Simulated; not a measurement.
Species: the gadolinium ion Gd4+. Configuration: [Xe] 4f5.75 6p0.25 (fractional occupations, a model configuration).

All-electron calculation, Dirac Kohn-Sham, exchange-only PBE, spin-unpolarised, spherical densities, finite nucleus; open shells are shared between the two j in proportion to 2j + 1; Fermi nuclear charge, rms radius 5.1569 fm. Program: a radial shooting solver on a logarithmic mesh with Libxc functionals.

Energy parts (eV):
part                  energy
total             -306739.90
kinetic            334556.15
electron-nucleus  -750743.65
Hartree            116103.49
exchange            -6655.89

Orbitals (lengths in bohr, moments of r in powers of bohr; <r^-3> diverges for s and p1/2):
| orbital | occ. | eigenvalue (eV) | <r^4> | <r^-3> | <r^2> | <r> |
|---|---|---|---|---|---|---|
| 1s1/2 | 2 | -50091.65 | 1.141e-06 | - | 0.0006550 | 0.02191 |
| 2s1/2 | 2 | -8307.802 | 0.0001809 | - | 0.01022 | 0.09276 |
| 2p1/2 | 2 | -7891.606 | 0.0001119 | - | 0.007418 | 0.07746 |
| 2p3/2 | 4 | -7195.789 | 0.0001470 | 9903 | 0.008652 | 0.08430 |
| 3s1/2 | 2 | -1880.595 | 0.007031 | - | 0.06817 | 0.2440 |
| 3p1/2 | 2 | -1700.133 | 0.006393 | - | 0.06350 | 0.2337 |
| 3p3/2 | 4 | -1557.431 | 0.007838 | 2099 | 0.07057 | 0.2467 |
| 3d3/2 | 4 | -1245.580 | 0.005676 | 352.5 | 0.05635 | 0.2188 |
| 3d5/2 | 6 | -1214.496 | 0.006045 | 313.4 | 0.05832 | 0.2228 |
| 4s1/2 | 2 | -417.4272 | 0.1713 | - | 0.3435 | 0.5516 |
| 4p1/2 | 2 | -347.0608 | 0.1942 | - | 0.3608 | 0.5631 |
| 4p3/2 | 4 | -315.0391 | 0.2371 | 472.2 | 0.3987 | 0.5921 |
| 4d3/2 | 4 | -198.9436 | 0.3323 | 67.77 | 0.4536 | 0.6256 |
| 4d5/2 | 6 | -193.1119 | 0.3540 | 59.46 | 0.4682 | 0.6357 |
| 5s1/2 | 2 | -91.7037 | 4.991 | - | 1.857 | 1.288 |
| 5p1/2 | 2 | -71.1746 | 7.501 | - | 2.248 | 1.413 |
| 5p3/2 | 4 | -66.1145 | 9.232 | 74.29 | 2.496 | 1.489 |
| 4f5/2 | 2.46429 | -55.5952 | 1.391 | 9.086 | 0.7786 | 0.7883 |
| 4f7/2 | 3.28571 | -54.7571 | 1.452 | 8.793 | 0.7949 | 0.7963 |
| 5d3/2 | 0 | -37.9818 | 28.75 | 6.855 | 4.283 | 1.939 |
| 5d5/2 | 0 | -37.3999 | 30.45 | 6.003 | 4.413 | 1.968 |
| 6s1/2 | 0 | -32.5662 | 115.3 | - | 9.130 | 2.869 |
| 6p1/2 | 0.0833333 | -26.9729 | 183.6 | - | 11.50 | 3.217 |
| 6p3/2 | 0.166667 | -25.9178 | 212.3 | 15.87 | 12.39 | 3.339 |
| 5f5/2 | 0 | -17.2322 | 325.3 | 0.4108 | 14.69 | 3.606 |
| 5f7/2 | 0 | -17.1953 | 329.0 | 0.4070 | 14.78 | 3.618 |

The highest occupied level is 6p3/2 at -25.918 eV. The configuration is held as typed, so some empty levels lie below it. Summed over all electrons, <r^2> = 34.57 bohr^2, which gives a Langevin (diamagnetic) susceptibility term of -27.4 x 10^-6 cm^3/mol. The density falls to 0.001 e/bohr^3 at r = 3.41 bohr. The electron density at the nucleus is 6.285e+05 e/bohr^3.

Run on one thread of a shared host, so times are rough (Intel(R) Xeon(R) Platinum 8488C): 0.18 s of CPU time, 0.18 s wall, 15 iterations on 2266 mesh points.
